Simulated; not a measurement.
Consider the ligand exchange at a Ge–C bond: `S=C[CH2][GeH3]` + `OCS` → `OC[S][GeH3]` + `CC=S`.

Isolated molecules relaxed with PBE0-D4/def2-TZVP; ΔE leaves out vibrations. CCSD(T)/CBS adds triple-zeta CCSD(T) − MP2 to the extrapolated MP2 energy (def2 sets, frozen cores). DFT in def2-TZVPP. B3LYP here is the variant with VWN-RPA as its local correlation; programs differ in this. For Ge outer-core shells are correlated without core-valence functions, which leaves a few kJ/mol of doubt a bond. Scalar relativity is left out up to krypton. One conformer a species, not always the lowest.

(1) Is it downhill or uphill in electronic energy at CCSD(T)/CBS, and by how much? (An estimate is asked.)

(2) What do these levels give: r2SCAN-D4, B3LYP-D4, PBE0, B3LYP, SCS-MP2/def2-TZVPP, MP2/CBS(def2)? (Estimate.)

Largest T1 diagnostic among the species: 0.016.

## Answers

(1) Computed: Downhill: ΔE = -55.2 kJ/mol.

(2) The program gave: r2SCAN-D4 -60.0, B3LYP-D4 -58.5, PBE0 -59.5, B3LYP -58.8, SCS-MP2/def2-TZVPP -54.0, MP2/CBS(def2) -54.0 kJ/mol.

In def2-TZVPP, CCSD(T) changes the Hartree–Fock value by +7.1 kJ/mol (the triples alone add −0.4 kJ/mol) and MP2 changes it by +8.3 kJ/mol.

Wall-clock times of runs on species here (7 to 10 atoms): PBE0-D4/def2-TZVPP single point (4 runs), 1 to 5.5 s each; CCSD(T)/def2-TZVPP single point (4 runs), 10 s to 3.7 min each. They ran on 2 to 4 threads of various Arm Neoverse and Intel Xeon processors. The hosts were shared, and the program was a development build.
